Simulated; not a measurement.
Consider the redistribution: `[CH3][Al]([Cl])[Cl]` + `CB(F)I` → `[Cl][Al]([Cl])[I]` + `CB(C)F`.

Program: an electronic-structure code. Geometries: PBE0-D4/def2-TZVP. ΔE: electronic, gas phase. CBS: MP2 limit from def2 TZ/QZ plus the TZ coupled-cluster correction, frozen cores. DFT in def2-TZVPP. Elements past krypton have def2 core potentials. For I outer-core shells are correlated without core-valence functions, which leaves a few kJ/mol of doubt a bond.

```csv
species,PBE0-D4 energy (Eh)
`[CH3][Al]([Cl])[Cl]`,-1202.48701
`CB(F)I`,-462.31538
`[Cl][Al]([Cl])[I]`,-1460.38326
`CB(C)F`,-204.44885
```

Work out ΔE.

ΔE = (-1460.38326) + (-204.44885) − (-1202.48701) − (-462.31538) = -0.02972 Eh = -78.0 kJ/mol. CCSD(T)/CBS gives -79.7 kJ/mol.

Largest T1 diagnostic among the species: 0.011.

From PBE to PBE0 (25 % exact exchange), in def2-TZVPP and without D4, ΔE moves by −7.4 kJ/mol. Leaving LDA and LC-ωPBE aside and taking each functional with its dispersion term where it has one, the values, not all of them listed here, spread over 15.9 kJ/mol, from BHLYP-D4 to BLYP-D4.

Wall-clock times of runs on species here (4 to 10 atoms): BLYP-D4/def2-TZVPP single point (4 runs), 1.1 to 2.2 s each; PBE0-D4/def2-TZVP vibrational analysis (4 runs), 49 s to 2.4 min each. They ran on 2 to 4 threads of Arm Neoverse V2 (where recorded). Some hosts were shared, so the times are rough. The program was a development build.
